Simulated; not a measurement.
Cost and result for the atomization energy of `C[Si](C)(N)S` (14 atoms, 13 bonds).

Z-matrix (Å, degrees):
```
C
Si 1 1.862
H 1 1.093 2 110.9
H 1 1.093 2 110.6 3 -120.4
H 1 1.093 2 110.9 3 119.4
C 2 1.862 1 112.2 3 177.9
N 2 1.717 1 108.7 3 57.5
S 2 2.166 1 109.2 3 -60.8
H 6 1.093 2 110.9 1 -177.8
H 6 1.093 2 110.6 1 -57.4
H 6 1.093 2 110.9 1 62.8
H 7 1.008 2 119.4 1 -48.1
H 7 1.008 2 119.5 1 170.6
H 8 1.344 2 95.7 1 -61.5
```

Charge 0, multiplicity 1. The geometry is a stationary point of PBE0-D4/def2-TZVP. It is one conformer, not always the lowest. Program: an electronic-structure code. All runs use 4 threads of an Arm Neoverse V1 on a shared host. Times are those of one run each, without the atoms' runs, and a repeat can differ threefold. Electronic energies, without spin–orbit coupling; frozen cores. CCSD(T)/CBS adds CCSD(T) − MP2 in def2-TZVPP to the MP2 limit, and its time is that of the two runs behind it. T1 = 0.010. B3LYP takes the VWN-RPA correlation (the form of Gaussian; ORCA's B3LYP/G).

CCSD(T)/CBS is a level of theory with its own doubt, some kJ/mol a heavy atom from the limit and from the frozen cores, so smaller differences don't rank the functionals.

```
                             level  functions  wall time  atomization (kcal/mol)  difference from CCSD(T)/CBS  per bond
   PBE-D4/def2-TZVPP (with forces)        303      3.6 s                  1230.2                         13.0       1.0
                PBE0-D4/def2-TZVPP        303      4.9 s                  1216.6                         -0.6       0.0
r2SCAN-D4/def2-TZVPP (with forces)        303        7 s                  1216.9                         -0.3       0.0
 B3LYP-D4/def2-TZVPP (with forces)        303      7.5 s                  1217.0                         -0.2       0.0
                 B2PLYP/def2-TZVPP        303      8.5 s                  1201.3                        -15.9      -1.2
                ωB97X-V/def2-TZVPP        303       12 s                  1221.6                          4.4       0.3
  ωB97M-V/def2-TZVPP (with forces)        303       17 s                  1222.6                          5.4       0.4
                    MP2/def2-QZVPP        581       38 s                  1212.8                         -4.4      -0.3
                CCSD(T)/def2-TZVPP        303     15 min                  1184.4                        -32.8      -2.5
                 CCSD(T)/CBS(def2)          –     16 min                  1217.2                          0.0       0.0
```

In def2-TZVPP, CCSD(T) changes the Hartree–Fock value by +289.7 kcal/mol (the triples alone add +15.2 kcal/mol) and MP2 changes it by +298.7 kcal/mol; breaking electron pairs costs correlation energy, which Hartree–Fock lacks. The D4 term adds +12.7 kcal/mol with B3LYP and +6.8 kcal/mol with PBE0; it sums over pairs of atoms, weighted by their polarisabilities, and B3LYP, whose exchange is more repulsive, gets the larger term. From PBE to PBE0 (25 % exact exchange), in def2-TZVPP and without D4, the atomization energy moves by −12.4 kcal/mol: exact exchange takes away binding that semilocal exchange gives to molecules.
